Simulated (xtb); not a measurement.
C₂H₁₀BN, charge -1, doublet, at the geometry of the source list (a state made from the parent by changing its charge; the spin is typed, not shown lowest). Base run: GFN2-xTB (xtb).

Geometry (Å):
```xyz
14

B      1.2546     0.2822     0.8169
H      1.8490    -0.7233     1.0655
H      1.7629     0.9175    -0.0549
H      1.0346     0.9301     1.7966
C     -0.1071    -1.1411    -0.8375
N     -0.2174    -0.1894     0.2580
C     -1.0385     0.9535    -0.1132
H     -1.0897    -1.4787    -1.1816
H      0.4176    -0.6633    -1.6636
H      0.4785    -1.9991    -0.5158
H     -0.6388    -0.6532     1.0585
H     -2.0408     0.6484    -0.4292
H     -0.5505     1.4822    -0.9308
H     -1.1144     1.6341     0.7313
```
Charge -1, spin multiplicity 2.
All else is at xtb's defaults.
Base energy -13.42715 Eh.

Each row names what was changed in the base input (with any setting that the change needs).

```
change        ΔE vs base (kJ/mol)  SCF cycles
------------  -------------------  ----------
base                         0.00          11
acc = 30                     0.00           8
acc = 1000                   0.00           7
etemp = 1000                 0.00          11
etemp = 5000               -12.10          11
gbsa = thf                 -212.3          12
```

ALPB and GBSA are two models with their own fitted parameters for each solvent, which aren't always the measured dielectric constant.
